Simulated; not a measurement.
Reactions of CH$_{7}$FSi$_{2}$, SMILES `C[SiH](F)[SiH3]`.

Computed with an electronic-structure code on PBE0-D4/def2-TZVP structures; ΔE is electronic, products minus reactants. CBS: MP2 limit from def2 TZ/QZ plus the TZ coupled-cluster correction, frozen cores. This one scheme is used for every species, atoms too. For atomizations the MP2-based limit and the directly extrapolated one differ by several kJ/mol either way, and by 10 to 25 for some Ge, Se and Sn compounds, so smaller differences from it don't rank the levels. Functionals use def2-TZVPP. Open shells (•) are unrestricted, without spin–orbit coupling. Spin–orbit coupling would lower the free atoms: a little for C, F, Si. Elements past krypton have def2 core potentials. Bonds to I, Se, V are less sure, by a few kJ/mol each and by 10 to 20 or more in all where they break to atoms, as the def2 sets lack core-valence functions. Scalar relativity is left out up to krypton. Each species was taken in one conformer, which may not be the lowest.

| reaction | MP2/CBS(def2) (kJ/mol) | B2PLYP (kJ/mol) | r2SCAN-D4 (kJ/mol) | CCSD(T)/CBS(def2) (kJ/mol) |
| --- | --- | --- | --- | --- |
| `C[SiH](F)[SiH3]` + HI → `C[SiH]([SiH3])I` + H–F | 15 | 44 | 38 | 28 |
| `C[SiH](F)[SiH3]` + HCl → `C[SiH](F)Cl` + SiH₄ | -130 | -124 | -120 | -120 |
| `C[SiH](F)[SiH3]` + `S[SiH]1CO1` → `[SiH3]S[SiH]1CO1` + `C[SiH2]F` | -82 | -69 | -66 | -70 |
| `C[SiH](F)[SiH3]` + H₂Se → `C[SiH](F)[SeH]` + SiH₄ | -91 | -80 | -77 | -81 |
| `C[SiH](F)[SiH3]` + `[SiH3]Cl` → `F[SiH]([SiH3])[SiH2]Cl` + CH₄ | 8 | 7 | 0 | 4 |
| `C[SiH](F)[SiH3]` + `[O]=[V]([OH])([OH])[F]` → `C[O][V](=[O])([OH])[F]` + `F[SiH2][SiH3]` | 90 | 81 | 90 | 88 |
| `C[SiH](F)[SiH3]` → `C[SiH2]F` + `[SiH2]` | 241 | 221 | 253 | 228 |
| `C[SiH](F)[SiH3]` → `[CH3]`• + `F[SiH][SiH3]`• | 409 | 378 | 365 | 397 |
| `C[SiH](F)[SiH3]` + `CC(O)O` → `OC(O)C[SiH3]` + `C[SiH2]F` | -8 | 1 | 5 | -1 |
| `C[SiH](F)[SiH3]` → C• + F• + 7 H• + 2 Si• | 3769 | 3705 | 3752 | 3759 |

Largest T1 diagnostic: 0.032, for `[O]=[V]([OH])([OH])[F]`, so its coupled-cluster energy is less sure.

Wall-clock times of runs on species here (2 to 13 atoms): PBE0-D4/def2-TZVPP single point (23 runs), 0.15 to 5.5 s each on 2 to 4 threads, plus one NVIDIA H100 GPU for one of the runs; PBE0-D4/def2-TZVP vibrational analysis (20 runs), 0.9 s to 3.5 min each on 2 to 4 threads, plus one NVIDIA H100 GPU for one of the runs. They ran on various AMD EPYC, Arm Neoverse and Intel Xeon processors (where recorded). Some hosts and some GPUs were shared with other jobs. The program was a development build.
